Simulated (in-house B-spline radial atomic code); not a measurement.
Binding energies in neutral livermorium

NIST's tabulated ground configuration is [Rn] 5f14 6d10 7s2 7p4; each binding energy is the energy of the ion with one electron taken from that subshell, relaxed, less that of the parent. All numbers are computed (Dirac-Kohn-Sham PBE, spherical fractional occupations; Fermi nucleus of rms radius 6.12259 fm) with a B-spline radial code for spherical atoms, not measured. Energies include first-order Breit, QED and recoil terms.

```json
{"subshell": "3s", "X-ray name": "M1", "binding energy (eV)": "11810.1", "-ε (eV)": "11800.6", "relaxation (eV)": "-70.7"}
{"subshell": "3p1/2", "X-ray name": "M2", "binding energy (eV)": "11321.5", "-ε (eV)": "11307.8", "relaxation (eV)": "-79.6"}
{"subshell": "3p3/2", "X-ray name": "M3", "binding energy (eV)": "8097.9", "-ε (eV)": "8067.2", "relaxation (eV)": "-58.2"}
{"subshell": "3d3/2", "X-ray name": "M4", "binding energy (eV)": "7309", "-ε (eV)": "7257.8", "relaxation (eV)": "-71.8"}
{"subshell": "3d5/2", "X-ray name": "M5", "binding energy (eV)": "6783.4", "-ε (eV)": "6731.3", "relaxation (eV)": "-66.3"}
{"subshell": "4s", "X-ray name": "N1", "binding energy (eV)": "3450.5", "-ε (eV)": "3437.9", "relaxation (eV)": "-29.2"}
{"subshell": "4p1/2", "X-ray name": "N2", "binding energy (eV)": "3200", "-ε (eV)": "3187.4", "relaxation (eV)": "-30.1"}
{"subshell": "4p3/2", "X-ray name": "N3", "binding energy (eV)": "2271", "-ε (eV)": "2253.0", "relaxation (eV)": "-24.2"}
{"subshell": "4d3/2", "X-ray name": "N4", "binding energy (eV)": "1877.2", "-ε (eV)": "1856.0", "relaxation (eV)": "-25.2"}
{"subshell": "4d5/2", "X-ray name": "N5", "binding energy (eV)": "1733.2", "-ε (eV)": "1711.5", "relaxation (eV)": "-23.9"}
{"subshell": "4f5/2", "X-ray name": "N6", "binding energy (eV)": "1218.3", "-ε (eV)": "1191.9", "relaxation (eV)": "-26.7"}
{"subshell": "4f7/2", "X-ray name": "N7", "binding energy (eV)": "1175.5", "-ε (eV)": "1148.9", "relaxation (eV)": "-26.1"}
{"subshell": "5s", "X-ray name": "O1", "binding energy (eV)": "939", "-ε (eV)": "929.3", "relaxation (eV)": "-14.3"}
{"subshell": "5p1/2", "X-ray name": "O2", "binding energy (eV)": "823.3", "-ε (eV)": "813.8", "relaxation (eV)": "-14.2"}
{"subshell": "5p3/2", "X-ray name": "O3", "binding energy (eV)": "550", "-ε (eV)": "539.3", "relaxation (eV)": "-12.0"}
{"subshell": "5d3/2", "X-ray name": "O4", "binding energy (eV)": "380.1", "-ε (eV)": "369.2", "relaxation (eV)": "-11.5"}
{"subshell": "5d5/2", "X-ray name": "O5", "binding energy (eV)": "342.3", "-ε (eV)": "331.4", "relaxation (eV)": "-11.1"}
{"subshell": "6s", "X-ray name": "P1", "binding energy (eV)": "195.3", "-ε (eV)": "188.3", "relaxation (eV)": "-8.0"}
{"subshell": "6p1/2", "X-ray name": "P2", "binding energy (eV)": "150.9", "-ε (eV)": "144.1", "relaxation (eV)": "-7.7"}
{"subshell": "5f5/2", "X-ray name": "-", "binding energy (eV)": "138.7", "-ε (eV)": "128.2", "relaxation (eV)": "-10.1"}
{"subshell": "5f7/2", "X-ray name": "-", "binding energy (eV)": "130.1", "-ε (eV)": "119.7", "relaxation (eV)": "-9.9"}
{"subshell": "6p3/2", "X-ray name": "P3", "binding energy (eV)": "87.88", "-ε (eV)": "81.48", "relaxation (eV)": "-6.56"}
{"subshell": "6d3/2", "X-ray name": "-", "binding energy (eV)": "34.84", "-ε (eV)": "29.09", "relaxation (eV)": "-5.72"}
{"subshell": "6d5/2", "X-ray name": "-", "binding energy (eV)": "29.09", "-ε (eV)": "23.52", "relaxation (eV)": "-5.47"}
{"subshell": "7s", "X-ray name": "-", "binding energy (eV)": "25.31", "-ε (eV)": "20.97", "relaxation (eV)": "-4.47"}
{"subshell": "7p", "X-ray name": "-", "binding energy (eV)": "9.51", "-ε (eV)": "6.19", "relaxation (eV)": "-3.34"}
```

Relaxation = -ε minus the binding energy without Breit, QED and recoil terms. With a density functional, K lines can miss by some tenths of a per cent, more in light atoms. For a density functional the relaxation so defined is negative, because -ε of a Kohn-Sham level is smaller than the binding energy.

Emission lines follow as differences of binding energies, with λ = 12398.42 eV·Å / E:

```csv
line,holes,energy (eV),wavelength (Å)
M5-N7,3d5/2 → 4f7/2,5607.9,2.2109
M4-N6,3d3/2 → 4f5/2,6090.7,2.0356
```

What does it cost to remove both a 5d3/2 and a 7s electron?

416.46 eV, which is 11.02 eV more than the two single binding energies together.

What does it cost to remove both a 4p3/2 and a 5s electron?

3244.4 eV, which is 34.47 eV more than the two single binding energies together.

What does it cost to remove both a 4f5/2 and a 6d5/2 electron?

1261.1 eV, which is 13.68 eV more than the two single binding energies together.

Run times: 35 timed runs behind this took 1.8 to 2.3 s of wall time each (median 1.9 s), on one thread (processor not recorded).
